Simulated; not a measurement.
A nudged elastic band was laid between two geometries of H2O + H4O2Si (10 atoms, charge 0, multiplicity 1).

Computed with an electronic-structure code, RKS r2SCAN-D4/def2-SVP.

```json
{
  "movable images": "5",
  "climbing image": "yes",
  "spring": "5.0 eV/Å²",
  "optimiser": "quadratic models (default)",
  "start path": "through a guess of the saddle point",
  "force threshold": "0.05 eV/Å",
  "iteration limit": "60",
  "end points": "relaxed"
}
```

First end point:

```xyz
10
Properties=species:S:1:pos:R:3
Si -0.324 -0.275 0.082
H -0.523 -0.299 1.544
O 1.322 -0.169 -0.245
H 1.647 -0.720 -0.967
O -1.206 0.998 -0.494
H -1.274 1.107 -1.449
H -0.771 -1.553 -0.561
O 1.426 2.003 1.438
H 1.773 1.439 0.728
H 1.572 1.454 2.220
```

Last end point:

```xyz
10
Properties=species:S:1:pos:R:3
Si 0.558 -0.350 -0.205
H -0.893 2.257 2.450
O 1.708 -0.385 -1.392
H 1.409 -0.106 -2.266
O -0.558 0.760 -0.735
H -1.341 0.896 -0.188
H -0.070 -1.662 0.068
O 1.286 0.063 1.223
H 1.944 0.768 1.167
H -0.402 1.746 2.174
```

Problem. What changes between the two ends?

Solution. Bonds broken: Si1–H2, O8–H10. Bonds formed: Si1–O8, H2–H10. H2O + H4O2Si becomes H2 + H4O3Si.

Problem. What energy profile does the band end with?

Solution. The forces met the threshold. The highest image is number 2 of 0 to 6, 125.2 kJ/mol above the first end and 208.6 kJ/mol above the last; the last end lies 83.4 kJ/mol below the first. Neighbouring images differ by up to 1.7 eV, so the band resolves the path poorly. A vibrational analysis at the climbing image gives 2 clearly imaginary modes (1028i, 41i cm⁻¹): a point of higher order. A lower path may pass nearby, or the ends, which weren't checked, may share the extra mode. The orbitals stay closed-shell, which can raise the energy where a bond breaks towards radicals; this wasn't checked here.

```json
{"image": "0", "path coordinate (Å)": "0.00", "energy (kJ/mol)": "0.0", "Si1–H2 (Å)": "1.48", "O8–H10 (Å)": "0.97", "Si1–O8 (Å)": "3.18"}
{"image": "1", "path coordinate (Å)": "1.70", "energy (kJ/mol)": "16.8", "Si1–H2 (Å)": "1.49", "O8–H10 (Å)": "0.97", "Si1–O8 (Å)": "3.00"}
{"image": "2", "path coordinate (Å)": "3.39", "energy (kJ/mol)": "125.2", "Si1–H2 (Å)": "1.76", "O8–H10 (Å)": "1.10", "Si1–O8 (Å)": "1.87"}
{"image": "3", "path coordinate (Å)": "4.45", "energy (kJ/mol)": "-42.8", "Si1–H2 (Å)": "2.52", "O8–H10 (Å)": "1.88", "Si1–O8 (Å)": "1.67"}
{"image": "4", "path coordinate (Å)": "5.51", "energy (kJ/mol)": "-77.5", "Si1–H2 (Å)": "3.21", "O8–H10 (Å)": "2.34", "Si1–O8 (Å)": "1.65"}
{"image": "5", "path coordinate (Å)": "6.56", "energy (kJ/mol)": "-82.8", "Si1–H2 (Å)": "3.79", "O8–H10 (Å)": "2.55", "Si1–O8 (Å)": "1.66"}
{"image": "6", "path coordinate (Å)": "7.62", "energy (kJ/mol)": "-83.4", "Si1–H2 (Å)": "3.99", "O8–H10 (Å)": "2.57", "Si1–O8 (Å)": "1.66"}
```

Problem. What is the geometry of the highest image?

Solution. 
```xyz
10
Properties=species:S:1:pos:R:3
Si 0.217 0.125 0.059
H -0.781 0.622 1.418
O 1.619 -0.049 -0.861
H 1.557 -0.740 -1.529
O -0.812 0.848 -1.027
H -1.651 1.123 -0.637
H -0.033 -1.287 0.481
O 1.185 1.265 1.175
H 2.074 0.991 1.458
H 0.266 1.089 1.759
```

Time of the run: 5.6 min on 2 threads of Arm Neoverse V1, with other jobs on the host, peak memory 0.15 GiB.
